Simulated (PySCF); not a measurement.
HGa, triplet, geometry from GFN2-xTB (such geometries of metal compounds can be far from the true shape) (the spin is typed, not shown lowest); PySCF with M062X/aug-cc-pVDZ, SS(V)PE(toluene).

Here is a job for PySCF.
```python
from pyscf import gto, scf, dft, solvent

mol = gto.Mole()
mol.atom = '''
    Ga   -0.00000000   -0.00000000   -0.05376744
    H     0.00000000    0.00000000    1.66679055
'''
mol.basis = 'aug-cc-pvdz'
mol.spin = 2
mol.verbose = 4
mol.build()

mf = dft.UKS(mol)
mf.xc = 'm062x'
mf = mf.PCM()
mf.with_solvent.method = 'SS(V)PE'
mf.with_solvent.eps = 2.3741
mf.kernel()
```

What does PySCF print? Leave out banner, timings and long lists.


```
PySCF version 2.14.0

[INPUT] verbose = 4
[INPUT] num. atoms = 2
[INPUT] num. electrons = 32
[INPUT] charge = 0
[INPUT] spin (= nelec alpha-beta = 2S) = 2
[INPUT] symmetry False subgroup None
[INPUT] Mole.unit = angstrom
[INPUT] Symbol           X                Y                Z      unit          X                Y                Z       unit  Magmom
[INPUT]  1 Ga     0.000000000000   0.000000000000  -0.053767440000 AA    0.000000000000   0.000000000000  -0.101605736019 Bohr   0.0
[INPUT]  2 H      0.000000000000   0.000000000000   1.666790550000 AA    0.000000000000   0.000000000000   3.149777646513 Bohr   0.0

nuclear repulsion = 9.53440316098849
number of shells = 14
number of NR pGTOs = 97
number of NR cGTOs = 45
basis = aug-cc-pvdz
ecp = {}

******** <class 'pyscf.solvent._attach_solvent.PCMUKS'> ********
method = PCMUKS
initial guess = minao
damping factor = 0
level_shift factor = 0
DIIS = <class 'pyscf.scf.diis.CDIIS'>
diis_start_cycle = 1
diis_space = 8
diis_damp = 0
SCF conv_tol = 1e-09
SCF conv_tol_grad = None
SCF max_cycles = 50
direct_scf = True
direct_scf_tol = 1e-13
number electrons alpha = 17  beta = 15
XC library pyscf.dft.libxc version 7.1.2
    S. Lehtola, C. Steigemann, M. J. T. Oliveira, and M. A. L. Marques,  SoftwareX 7, 1–5 (2018)
XC functionals = m062x
    Y. Zhao and D. G. Truhlar,  Theor. Chem. Acc. 120, 215 (2008)
    Y. Zhao and D. G. Truhlar,  Theor. Chem. Acc. 120, 215 (2008)
radial grids:
    Treutler-Ahlrichs [JCP 102, 346 (1995); DOI:10.1063/1.469408] (M4) radial grids

becke partition: Becke, JCP 88, 2547 (1988); DOI:10.1063/1.454033
pruning grids: <function nwchem_prune>
grids dens level: 3
symmetrized grids: False
atomic radii adjust function: <function treutler_atomic_radii_adjust>
small_rho_cutoff = 0
******** <class 'pyscf.solvent.pcm.PCM'> (In testing) ********

WARN: PCM is an experimental feature. It is still in testing.
Features and APIs may be changed in the future.

lebedev_order = 29 (302 grids per sphere)
eps = 2.3741
frozen = False
Set gradient conv threshold to 3.16228e-05
tot grids = 30712
PCM E_diel = -0.000225032263069041
Solvent Energy = -0.000225032263069041
init E= -1924.72036853421

PCM E_diel = -0.00309258368037715
Solvent Energy = -0.00309258368037715
cycle= 1 E= -1925.28424951609  delta_E= -0.564  |g|= 0.0939  |ddm|= 0.798
PCM E_diel = -0.00178361072811088
Solvent Energy = -0.00178361072811088
cycle= 2 E= -1925.30485039367  delta_E= -0.0206  |g|= 0.0426  |ddm|= 0.379
PCM E_diel = -0.00177521099443351
Solvent Energy = -0.00177521099443351
cycle= 3 E= -1925.30692753598  delta_E= -0.00208  |g|= 0.0115  |ddm|= 0.0988
PCM E_diel = -0.00172053350153469
Solvent Energy = -0.00172053350153469
cycle= 4 E= -1925.30730057895  delta_E= -0.000373  |g|= 0.00267  |ddm|= 0.0493
PCM E_diel = -0.00170666354053786
Solvent Energy = -0.00170666354053786
cycle= 5 E= -1925.3073264369  delta_E= -2.59e-05  |g|= 0.00115  |ddm|= 0.0112
PCM E_diel = -0.001702083155169
Solvent Energy = -0.001702083155169
cycle= 6 E= -1925.30733155968  delta_E= -5.12e-06  |g|= 0.000358  |ddm|= 0.00542
PCM E_diel = -0.00170261638783692
Solvent Energy = -0.00170261638783692
cycle= 7 E= -1925.30733208262  delta_E= -5.23e-07  |g|= 0.000162  |ddm|= 0.00148
PCM E_diel = -0.00170232337740915
Solvent Energy = -0.00170232337740915
cycle= 8 E= -1925.30733215664  delta_E= -7.4e-08  |g|= 2.36e-05  |ddm|= 0.000769
PCM E_diel = -0.00170243616256575
Solvent Energy = -0.00170243616256575
cycle= 9 E= -1925.30733215863  delta_E= -1.99e-09  |g|= 5.13e-06  |ddm|= 0.000107
PCM E_diel = -0.00170243734449924
Solvent Energy = -0.00170243734449924
cycle= 10 E= -1925.30733215873  delta_E= -1.05e-10  |g|= 9.94e-07  |ddm|= 2.28e-05
PCM E_diel = -0.00170243745191909
Solvent Energy = -0.00170243745191909
Extra cycle  E= -1925.30733215874  delta_E= -5.91e-12  |g|= 5.98e-07  |ddm|= 4.23e-06
converged SCF energy = -1925.30733215874  <S^2> = 2.0082039  2S+1 = 3.0054643
```
